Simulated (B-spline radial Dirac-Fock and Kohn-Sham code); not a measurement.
The computed values come from a B-spline atomic structure program: Dirac-Fock ΔSCF + Breit + QED. The model has no electron correlation.

**Question.** An atom or ion in its tabulated ground configuration has these computed binding energies (the last is its least bound level). Which is it?

```
level  binding energy (eV)
    K             158485.9
   L1              35458.5
   L2              34505.2
   L3              27714.2
   M2              12553.4
   M3              10850.3
   M5               9921.4
```

**Answer.** Lr⁷⁵⁺: Z = 103 with 28 electrons, [Ar] 3d10. The hydrogen-like estimate √(E/Ry) = 107.9 for the K level lies 4.9 above Z (screening lowers it, relativity raises it); the outermost level, at 9921.4 eV, fixes the charge.
